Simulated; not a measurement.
The numbers below are computed, except where a source is named.
All-electron atom: the boron ion B+ in [He] 2s2. Code: a radial shooting solver on a logarithmic mesh with Libxc functionals. Model: non-relativistic Kohn-Sham, PBE, spin-polarised, spherical densities, point nucleus.

Normalised radial functions P(r) = r R(r), r in bohr:

r,1s,2s
0.01848,0.3513,0.0838
0.02275,0.4234,0.1010
0.02779,0.5042,0.1202
0.03421,0.6012,0.1432
0.04179,0.7071,0.1682
0.05145,0.8297,0.1969
0.06284,0.9576,0.2266
0.07737,1.0973,0.2583
0.0945,1.2318,0.2876
0.1164,1.3628,0.3140
0.1421,1.4686,0.3315
0.1736,1.5413,0.3363
0.2137,1.5670,0.3216
0.261,1.5311,0.2824
0.3214,1.4231,0.2094
0.3925,1.2535,0.1047
0.4833,1.0234,-0.0392
0.5903,0.7758,-0.2045
0.7268,0.5242,-0.3893
0.8877,0.3190,-0.5590
1.093,0.1646,-0.7012
1.335,0.0733,-0.7749
1.644,0.0253,-0.7641
2.007,0.0070,-0.6691
2.452,0.0014,-0.5162
3.019,0.0002,-0.3400
3.687,0.0000,-0.1934
4.54,0.0000,-0.0874
5.545,0.0000,-0.0320

1s: eigenvalue -193.57 eV, 0 radial nodes, <r> = 0.329 bohr, 90 % of the charge inside 0.592 bohr. 2s: eigenvalue -19.505 eV, 1 radial node at r = 0.459 bohr, <r> = 1.78 bohr, 90 % of the charge inside 2.78 bohr.

Cost: the run behind this took 0.05 s of wall time on one thread (processor not recorded).
